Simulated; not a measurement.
C₃H₉B₃O₃, charge +1, doublet, at a GFN2-xTB geometry (a state made from the parent by changing its charge; the spin is typed, not shown lowest). Base run: CAM-B3LYP/STO-3G.

Here is a job for the program.
Input:
```yaml
crystal:
  periodic: [false, false, false]
  atoms:
    - {symbol: C, position_ang: [-1.86921833, -2.30973507, -0.20001952]}
    - {symbol: B, position_ang: [-0.89781226, -1.07389565, -0.09636603]}
    - {symbol: O, position_ang: [0.46707948, -1.27383094, 0.04116915]}
    - {symbol: B, position_ang: [1.29249091, -0.22209950, 0.13036239]}
    - {symbol: C, position_ang: [2.88350992, -0.49012124, 0.28816344]}
    - {symbol: O, position_ang: [0.86577880, 1.05123225, 0.09371161]}
    - {symbol: B, position_ang: [-0.48969592, 1.30369220, -0.04280953]}
    - {symbol: C, position_ang: [-0.99428482, 2.80118990, -0.08592043]}
    - {symbol: O, position_ang: [-1.27447429, 0.21916510, -0.12860370]}
    - {symbol: H, position_ang: [-1.35306759, -3.26268703, -0.15703666]}
    - {symbol: H, position_ang: [-2.42127881, -2.25763040, -1.13753568]}
    - {symbol: H, position_ang: [-2.59061526, -2.27087706, 0.61520608]}
    - {symbol: H, position_ang: [3.22032040, -1.01336254, -0.60324959]}
    - {symbol: H, position_ang: [3.03259602, -1.12420064, 1.15805345]}
    - {symbol: H, position_ang: [3.40374293, 0.45452431, 0.40072714]}
    - {symbol: H, position_ang: [-1.70188331, 2.96037468, 0.72651878]}
    - {symbol: H, position_ang: [-0.18888059, 3.52145244, 0.00580456]}
    - {symbol: H, position_ang: [-1.51295973, 2.97338817, -1.02797967]}
basis:
  gaussian:
    orbitals: STO-3G
hamiltonian:
  xc: cam_b3lyp
total_charge: 1
magnetization: {spin_polarized: true, initial_magnetization: 1}
```

The base run was repeated with changes; each row names its change, and settings that it needs were set with it.

```tsv
change	ΔE vs base (eV)	<S^2>
base	0.00	0.755
charge = 3; multiplicity = 2; reference = restricted open-shell	36.65	0.750
charge = 0; multiplicity = 1	-8.40	0.000
charge = 1; multiplicity = 6	…	…
reference = restricted open-shell	…	0.750
charge = 1; multiplicity = 4	…	…
charge = 2; multiplicity = 1	15.71	0.000
charge = 2; multiplicity = 3; reference = restricted open-shell	15.20	2.000
charge = 3; multiplicity = 2	35.74	1.620
charge = 2; multiplicity = 3	15.13	2.008
charge = 1; multiplicity = 6; reference = restricted open-shell	15.39	8.750
```

**Question.** Some entries are withheld; supply them.

**Answer.** 
- charge = 1; multiplicity = 6, ΔE vs base (eV): 15.31
- charge = 1; multiplicity = 6, <S^2>: 8.759
- reference = restricted open-shell, ΔE vs base (eV): 0.04
- charge = 1; multiplicity = 4, ΔE vs base (eV): 7.40
- charge = 1; multiplicity = 4, <S^2>: 3.759

All states are at the same geometry, so the differences are vertical. Another spin state of an ion may lie lower. Anions depend strongly on diffuse functions, and one that lies above the neutral species isn't bound at this level. A row whose <S^2> is well above S(S+1) is a mixture of spin states.
